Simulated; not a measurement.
The numbers below are computed, except where a source is named.
Yb4+, configuration [Kr] 4d10 4f12 5s2 5p5 6p1 (not the ground configuration). Code: a radial shooting solver on a logarithmic mesh with Libxc functionals. Model: non-relativistic Kohn-Sham, PBEsol, spin-unpolarised, spherical densities, point nucleus; relativity is left out, which matters for an element this heavy.

Local quantities along the radius. ELF = 1/(1 + alpha^2) is the electron localisation function; alpha = (tau - tau_W)/tau_unif compares the Pauli kinetic energy density with that of the uniform gas; 4 pi r^2 rho is in e/bohr; r v_xc is r times the local exchange-correlation potential (hartree bohr); s = |grad rho|/(2 (3 pi^2)^(1/3) rho^(4/3)) is the reduced gradient.

r (bohr)	ELF	alpha	4 pi r^2 rho	r v_xc	s
0.0008379	1.000	0.02198	1.921	-0.06972	0.3761
0.001136	0.999	0.02324	3.385	-0.08658	0.3813
0.001527	0.999	0.02502	5.792	-0.1080	0.3882
0.002069	0.999	0.02771	9.862	-0.1364	0.3980
0.002804	0.999	0.03184	16.34	-0.1726	0.4115
0.00377	0.999	0.03824	25.82	-0.2162	0.4298
0.00511	0.998	0.04931	39.34	-0.2700	0.4560
0.006925	0.995	0.06961	56.18	-0.3314	0.4928
0.00931	0.988	0.1091	73.16	-0.3949	0.5424
0.01262	0.961	0.2002	86.13	-0.4565	0.6094
0.0171	0.846	0.4266	89.36	-0.5047	0.6789
0.02299	0.540	0.9222	84.07	-0.5343	0.6810
0.03116	0.328	1.432	81.90	-0.5699	0.4943
0.04223	0.463	1.077	96.56	-0.6799	0.2870
0.05678	0.695	0.6618	118.5	-0.8236	0.3081
0.07695	0.668	0.7050	119.3	-0.9086	0.4329
0.1043	0.395	1.238	100.4	-0.9233	0.4181
0.1402	0.470	1.063	103.2	-1.045	0.2314
0.19	0.714	0.6327	109.2	-1.209	0.3372
0.2575	0.471	1.060	73.57	-1.148	0.5425
0.3462	0.300	1.528	55.18	-1.143	0.2289
0.4692	0.694	0.6641	65.14	-1.391	0.2471
0.636	0.628	0.7693	45.46	-1.368	0.5166
0.8619	0.317	1.469	20.81	-1.151	0.6309
1.159	0.453	1.099	12.00	-1.104	0.5776
1.57	0.571	0.8661	5.658	-0.9776	1.003
2.128	0.084	3.302	1.462	-0.6644	1.730
2.862	0.056	4.114	0.5858	-0.5897	1.156
3.878	0.185	2.100	0.2667	-0.5070	2.329
5.256	0.031	5.615	0.03725	-0.3598	7.036
7.067	0.000	45.92	0.001175	-0.1527	31.02

On this mesh the ELF has minima near r = 0.031, 0.12, 0.30, 0.86, 2.5 bohr, which separate the shells, and maxima near 0.066 (0.72), 0.19 (0.71), 0.55 (0.72), 1.3 (0.58), 3.9 (0.18).

Timing: the run behind this took 0.17 s (wall time) on one thread of Arm Neoverse N1. The host was shared with other jobs.
